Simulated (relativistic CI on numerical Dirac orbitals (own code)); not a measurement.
Radial Dirac CI calculation of Og2+.

Command:

```sh
python run_levels.py task.json out
```

Input:

```
atom Og  Z=118  charge=2  electrons=116
nucleus A=295  rms_radius_fm=6.1352
hamiltonian dirac-coulomb  breit=on  qed=on  c_scale=1
orbitals kli  potential=per-configuration
slater_scale 1
correlation none
mixing on
grid step=0.0125 r_max=131.3
scf mixing=0.4 start=bare max_iterations=150 tolerance=2e-08 node_fill=0.05
configurations
  [Rn] 5f14 6d10 7s2 7p4
  [Rn] 5f14 6d10 7s2 7p3 7d
  [Rn] 5f14 6d10 7s2 7p3 8s
end
```

Output:

```
SCF 1: [Rn] 5f14 6d10 7s2 7p4
 iter      energy (Ha)   residual   last orbital (Ha)
    1    -48760.119010   2.62e+01   -148.55344
    2    -52977.430461   1.65e+01    -66.69043
    3    -53725.218129   2.52e+01     -1.76392
    4    -54154.678783   1.55e+01     -2.30775
    5    -54764.547677   2.55e+00     -0.23883
    6    -54799.323351   9.99e-01     -0.82700
    7    -54802.408881   5.70e-01     -0.65598
    8    -54805.095516   1.35e-01     -0.81162
    9    -54805.080988   1.25e-01     -0.86837
   10    -54805.190981   1.62e-02     -0.87722
   11    -54805.192333   1.07e-02     -0.88287
   12    -54805.193805   1.28e-03     -0.89199
   13    -54805.194029   5.30e-05     -0.89298
   14    -54805.194011   3.32e-05     -0.89291
   15    -54805.194024   3.12e-05     -0.89295
   16    -54805.194018   4.85e-08     -0.89292
   17    -54805.194018   1.95e-08     -0.89292
SCF 2: [Rn] 5f14 6d10 7s2 7p3 7d
 iter      energy (Ha)   residual   last orbital (Ha)
    1    -48755.089846   2.62e+01   -145.63624
    2    -52975.461477   1.65e+01    -63.36575
    3    -53722.509320   2.54e+01     -1.27232
    4    -54152.655965   1.56e+01     -1.69342
    5    -54770.813345   2.36e+00     -0.22419
    6    -54798.473264   8.99e-01     -0.50995
    7    -54802.063572   5.26e-01     -0.41308
    8    -54804.492624   1.44e-01     -0.45694
    9    -54804.521475   1.23e-01     -0.45988
   10    -54804.623546   2.36e-02     -0.46407
   11    -54804.626497   1.17e-02     -0.46675
      ... 8 steps not shown
SCF 3: [Rn] 5f14 6d10 7s2 7p3 8s
 iter      energy (Ha)   residual   last orbital (Ha)
    1    -48774.060993   2.62e+01   -121.84941
    2    -52980.763155   1.65e+01    -54.26072
    3    -53715.660766   2.56e+01     -1.43039
    4    -54147.473256   1.57e+01     -1.82741
    5    -54764.091387   2.24e+00     -0.16642
    6    -54798.141608   9.29e-01     -0.58920
    7    -54801.911832   5.79e-01     -0.51936
    8    -54804.631706   1.26e-01     -0.56702
    9    -54804.651213   1.02e-01     -0.57561
   10    -54804.730317   1.80e-02     -0.57604
   11    -54804.732934   7.57e-03     -0.57771
   12    -54804.734383   9.72e-04     -0.57822
   13    -54804.734509   2.54e-04     -0.57829
   14    -54804.734544   4.06e-05     -0.57840
   15    -54804.734548   1.67e-05     -0.57841
   16    -54804.734551   1.73e-07     -0.57842
   17    -54804.734551   6.08e-08     -0.57842
   18    -54804.734551   4.82e-09     -0.57842
orbital energies (Ha): 6s -8.7786  6p1/2 -7.0454  6p3/2 -4.3327  6d3/2 -2.2247  6d5/2 -1.9708  7s -1.7614  7p1/2 -1.2891  7p3/2 -0.8929
configuration averages (Ha): Dirac-Coulomb, Breit, QED
  7p4                         -54805.194018   98.989053   68.347687
  7p3 7d                      -54804.628993   98.987093   68.347328
  7p3 8s                      -54804.734551   98.987698   68.348147
levels: no., configuration, term, J, E (cm-1), weight
   1 7p4                    3P   2                0.0  0.71
   2 7p4                    1S   0            12964.8  0.61
   3 7p3 8s                 3P*  2            65311.7  0.46
   4 7p3 8s                 1P*  1            68949.5  0.27
   5 7p3 7d                 3D*  2            83292.2  0.34
   6 7p3 7d                 3F*  3            86056.0  0.28
   7 7p3 7d                 3F*  4            86700.5  0.48
   8 7p3 7d                 3P*  0            87671.0  0.58
   9 7p3 7d                 3P*  1            88256.3  0.32
  10 7p3 7d                 3D*  2            91845.9  0.32
  11 7p4                    3P   1            92426.0  1.00
  12 7p4                    1D   2            98439.3  0.71
  13 7p3 7d                 3D*  3           100616.9  0.38
  14 7p3 7d                 3D*  1           105435.0  0.42
lowest total energy -54638.155969 Ha
end: converged
```

Against the reference input this run has: start potential bare. The reference run ends at -54638.155969 Ha with Breit and QED terms. The change (start potential bare) leaves the energy and the levels as they were.

With so few configurations and no correlation, terms lie too far apart (by 10 to 50 % or more near neutrality), their order can be wrong, and levels of other configurations are missing.

Run time about 1.2 s of CPU on one thread of Neoverse-N1 (shared host).
